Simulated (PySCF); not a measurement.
CBrF$_{2}$, charge +1, singlet, at a GFN2-xTB geometry (a state made from the parent by changing its charge); PBE/6-31G run with PySCF.

The PySCF input:
```python
from pyscf import gto, scf, dft

mol = gto.M(
    atom='''
F    -1.556998   -1.012065    0.073744
C    -0.850154    0.027100    0.006400
F    -1.490798    1.105349   -0.098398
Br    0.929460   -0.028633    0.005242
''',
    basis='6-31g',
    charge=1,
    spin=0,
    verbose=4,
)

mf = dft.RKS(mol)
mf.xc = 'pbe'
mf.init_guess = '1e'
mf = mf.newton()
mf.kernel()
```

Problem. Write the output that PySCF gives for this input, abridged.

Solution. 
```
PySCF version 2.14.0

[INPUT] verbose = 4
[INPUT] num. atoms = 4
[INPUT] num. electrons = 58
[INPUT] charge = 1
[INPUT] spin (= nelec alpha-beta = 2S) = 0
[INPUT] symmetry False subgroup None
[INPUT] Mole.unit = angstrom
[INPUT] Symbol           X                Y                Z      unit          X                Y                Z       unit  Magmom
[INPUT]  1 F     -1.556998000000  -1.012065000000   0.073744000000 AA   -2.942299796496  -1.912525670258   0.139355963330 Bohr   0.0
[INPUT]  2 C     -0.850154000000   0.027100000000   0.006400000000 AA   -1.606558223703   0.051211577976   0.012094247197 Bohr   0.0
[INPUT]  3 F     -1.490798000000   1.105349000000  -0.098398000000 AA   -2.817199927049   2.088806882062  -0.185945271205 Bohr   0.0
[INPUT]  4 Br     0.929460000000  -0.028633000000   0.005242000000 AA    1.756424843738  -0.054108528125   0.009905944345 Bohr   0.0

nuclear repulsion = 252.630157070711
number of shells = 26
number of NR pGTOs = 156
number of NR cGTOs = 54
basis = 6-31g
ecp = {}

******** <class 'pyscf.soscf.newton_ah.SecondOrderRKS'> ********
method = SecondOrderRKS
initial guess = 1e
damping factor = 0
level_shift factor = 0
DIIS = <class 'pyscf.scf.diis.CDIIS'>
diis_start_cycle = 1
diis_space = 8
diis_damp = 0
SCF conv_tol = 1e-09
SCF conv_tol_grad = None
SCF max_cycles = 50
direct_scf = True
direct_scf_tol = 1e-13
XC library pyscf.dft.libxc version 7.1.2
    S. Lehtola, C. Steigemann, M. J. T. Oliveira, and M. A. L. Marques,  SoftwareX 7, 1–5 (2018)
XC functionals = pbe
    J. P. Perdew, K. Burke, and M. Ernzerhof,  Phys. Rev. Lett. 77, 3865 (1996)
    J. P. Perdew, K. Burke, and M. Ernzerhof,  Phys. Rev. Lett. 78, 1396 (1997)
    J. P. Perdew, K. Burke, and M. Ernzerhof,  Phys. Rev. Lett. 77, 3865 (1996)
    J. P. Perdew, K. Burke, and M. Ernzerhof,  Phys. Rev. Lett. 78, 1396 (1997)
radial grids:
    Treutler-Ahlrichs [JCP 102, 346 (1995); DOI:10.1063/1.469408] (M4) radial grids

becke partition: Becke, JCP 88, 2547 (1988); DOI:10.1063/1.454033
pruning grids: <function nwchem_prune>
grids dens level: 3
symmetrized grids: False
atomic radii adjust function: <function treutler_atomic_radii_adjust>
small_rho_cutoff = 0
******** <class 'pyscf.dft.rks.RKS'> Newton solver flags ********
SCF tol = 1e-09
conv_tol_grad = None
max. SCF cycles = 50
direct_scf = True
direct_scf_tol = 1e-13
max_cycle_inner = 12
max_stepsize = 0.05
ah_start_tol = 1e+09
ah_level_shift = 0
ah_conv_tol = 1e-12
ah_lindep = 1e-14
ah_start_cycle = 1
ah_max_cycle = 40
ah_grad_trust_region = 2.5
kf_interval = 4
kf_trust_region = 5
canonicalization = True
Set conv_tol_grad to 3.16228e-05
Initial guess from hcore.
  HOMO = -22.6466238595109  LUMO = -21.9447420565019  gap/eV = 19.09918
tot grids = 63072
  HOMO = -0.017157906579417  LUMO = 0.0230852892399547  gap/eV = 1.09507
Initial guess E= -2377.95943553824  |g|= 10.8253
macro= 0  E= -2391.81690540371  delta_E= -13.8575  |g|= 13.7023  3 KF 15 JK
macro= 1  E= -2416.46110847814  delta_E= -24.6442  |g|= 16.665  3 KF 15 JK
macro= 2  E= -2456.7175575371  delta_E= -40.2564  |g|= 36.8417  3 KF 15 JK
macro= 3  E= -2529.28035958596  delta_E= -72.5628  |g|= 47.5106  3 KF 15 JK
macro= 4  E= -2618.16323994707  delta_E= -88.8829  |g|= 46.7909  3 KF 15 JK
macro= 5  E= -2719.80400899218  delta_E= -101.641  |g|= 38.9799  3 KF 15 JK
macro= 6  E= -2773.32173451537  delta_E= -53.5177  |g|= 18.9831  3 KF 15 JK
macro= 7  E= -2794.92075806905  delta_E= -21.599  |g|= 8.71972  3 KF 15 JK
macro= 8  E= -2806.79125545858  delta_E= -11.8705  |g|= 3.42906  3 KF 15 JK
macro= 9  E= -2809.99519903025  delta_E= -3.20394  |g|= 1.1112  3 KF 15 JK
macro= 10  E= -2810.4677522696  delta_E= -0.472553  |g|= 0.435044  3 KF 16 JK
macro= 11  E= -2810.49117014232  delta_E= -0.0234179  |g|= 0.0162037  3 KF 23 JK
macro= 12  E= -2810.49117309763  delta_E= -2.95531e-06  |g|= 6.19623e-05  3 KF 30 JK
macro= 13  E= -2810.49117309763  delta_E= 0  |g|= 1.04563e-05  1 KF 2 JK
Canonicalize SCF orbitals
macro X = 14  E=-2810.49117309763  |g|= 1.04563e-05  total 41 KF 236 JK
converged SCF energy = -2810.49117309763
```
